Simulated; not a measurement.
`CC(C)[O][AlH2]` → `CC[O][AlH2]` + `[CH2]` (triplet)  (formal loss of a carbene)

Computed with an electronic-structure code on PBE0-D4/def2-TZVP structures; ΔE is electronic, products minus reactants. CCSD(T)/CBS adds triple-zeta CCSD(T) − MP2 to the extrapolated MP2 energy (def2 sets, frozen cores). This one scheme is used for every species. Functionals use def2-TZVPP. B3LYP here is the variant with VWN-RPA as its local correlation; programs differ in this. Triplets are unrestricted, without spin–orbit coupling. One conformer a species, not always the lowest.

Problem. Is it downhill or uphill in electronic energy at CCSD(T)/CBS, and by how much? (Best estimate.)

Solution. Computed: Uphill: ΔE = +449.3 kJ/mol.

Problem. What do these levels give: PBE-D4, r2SCAN-D4, B97M-V, PBE-QIDH, revPBE, PBE0, B3LYP, BHLYP, HF/def2-TZVPP, SCS-MP2/def2-TZVPP, CCSD(T)/def2-TZVPP, SCS-MP2/def2-QZVPP? (Best estimate.)

Solution. The program gave: PBE-D4 452.5, r2SCAN-D4 426.4, B97M-V 449.5, PBE-QIDH 443.9, revPBE 415.2, PBE0 437.6, B3LYP 425.8, BHLYP 418.9, HF/def2-TZVPP 296.5, SCS-MP2/def2-TZVPP 449.5, CCSD(T)/def2-TZVPP 437.4, SCS-MP2/def2-QZVPP 457.5 kJ/mol.

Largest T1 diagnostic among the species: 0.012.

From PBE to PBE0 (25 % exact exchange), in def2-TZVPP and without D4, ΔE moves by −6.5 kJ/mol. Leaving LDA and LC-ωPBE aside and taking each functional with its dispersion term where it has one, the values, not all of them listed here, spread over 36.1 kJ/mol, from r2SCAN0-D4 to ωB97X-V. LDA lies +80.7 kJ/mol from PBE without D4. The D4 term adds +13.3 kJ/mol with B3LYP and +7.2 kJ/mol with PBE0; it sums over pairs of atoms, weighted by their polarisabilities, and B3LYP, whose exchange is more repulsive, gets the larger term.

Wall-clock times of runs on species here (3 to 14 atoms): LC-wPBE/def2-TZVPP single point (2 runs), 0.55 to 3.6 s each; PBE0-D4/def2-TZVPP single point (3 runs), 0.5 to 3.9 s each; r2SCAN0-D4/def2-TZVPP single point (3 runs), 0.81 to 7 s each; B97M-V/def2-TZVPP single point (3 runs), 1.1 to 15 s each; PBE0-D4/def2-TZVP relaxation (3 runs), 2.4 to 75 s each; PBE0-D4/def2-TZVP vibrational analysis (3 runs), 1.9 s to 4.1 min each. They ran on 2 to 4 threads of AMD EPYC 7R13 or Arm Neoverse V1 (where recorded). Some hosts were shared, and the program was a development build.
